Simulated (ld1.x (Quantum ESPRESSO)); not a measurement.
# An odd input for ld1.x (Quantum ESPRESSO) 7.5 (uranium (U))

Command:

```bash
ld1.x < U.in > U.out
```

Input:

```
&input
   title='U', zed=92., rel=1, dft='PZ', iswitch=3,
   config='[Rn] 5f2.5 6d1.5 7s2 7p0',
   nld=4, rlderiv=4.30, eminld=-2.0, emaxld=5.0, deld=0.02
 /
 &inputp
   pseudotype=2, tm=.true., lloc=2,
   nlcc=.false.,
   file_pseudopw='U.UPF', file_wfcaegen='ae.wfc', file_wfcncgen='nc.wfc', file_beta='beta', file_chi='chi'
 /
3
7S  1  0   2.00   0.00  3.35  3.35  0.0
7P  2  1   0.00   0.00  3.95  3.95  0.0
5F  4  3   2.50   0.00  1.75  1.75  0.0
6D  3  2   1.50   0.00  2.30  2.30  0.0
 &test
   configts(1)='5f2.5 6d1.5 7s2 7p0'
 /
```

Output:

```
Program LD1 v.7.5

 %%%%%%%%%%%%%%%%%%%%%%%%%%%%%%%%%%%%%%%%%%%%%%%%%%%%%%%%%%%%%%%%%%%%%%%%%%%%%%
     Error in routine ld1_setup (3):
     mismatch between lloc and l of the wavefunction chosen for local potential
 %%%%%%%%%%%%%%%%%%%%%%%%%%%%%%%%%%%%%%%%%%%%%%%%%%%%%%%%%%%%%%%%%%%%%%%%%%%%%%

     stopping ...
```

Task: This input was made by a single change from one that runs to its end. What was changed?

Result: The change: count of waves off by -1. The program refuses the input: "ld1_setup: mismatch between lloc and l of the wavefunction chosen for local potential".
